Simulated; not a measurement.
Trial structure: Se2Br2, start arrangement: both ligands on one centre, atom Se1.

```xyz
4

Se     0.0000     0.0000     0.0000
Se     0.0000     0.0000     2.4000
Br     2.0785     0.0000    -1.2000
Br    -2.0785     0.0000    -1.2000
```
Charge 0, spin multiplicity 1.

Does this structure survive relaxation with PBE-D3(BJ)/def2-TZVP, restricted, and what comes out?

After 7 energy evaluations the energy has fallen by 13.3 kcal/mol and the network of the start is kept, and the end is planar, 3 bonds (2 Br with 1 neighbour, 1 Se with 1 neighbour, 1 Se with 3 neighbours). The end point (C2v): first-order saddle, 108i cm⁻¹. The lowest imaginary mode moves mainly Se1. The symmetry of the start probably held the run here.
Displaced along the imaginary mode, the structure relaxes by a further 14.5 kcal/mol and now the bonds are those of the previous point: three-dimensional, 3 bonds (2 Br with 1 neighbour, 1 Se with 1 neighbour, 1 Se with 3 neighbours) (now against before: Br–Se 2.46 against 2.56 Å; sorted bond angles differing by up to 54°). The end point (Cs): minimum.

Final geometry:
```xyz
4

Se     0.0000     0.6874     0.1137
Se     0.0000    -0.0809     2.1563
Br     1.8712    -0.3023    -1.1350
Br    -1.8712    -0.3023    -1.1350
```

Another start of this set ends 9.51 kcal/mol lower at this level (Br[Se][Se]Br; C2). Bonds are judged by distance (1.2 times the sum of covalent radii, 1.32 for bridging hydrogen, 1.5 where pieces are held stiffly; atoms across a flat four-ring of two O, N, S or halogen bridges, and doubly bridged s-block atoms, are not joined).

The first relaxation and Hessian took about 2.1 core-minutes (a rough figure).
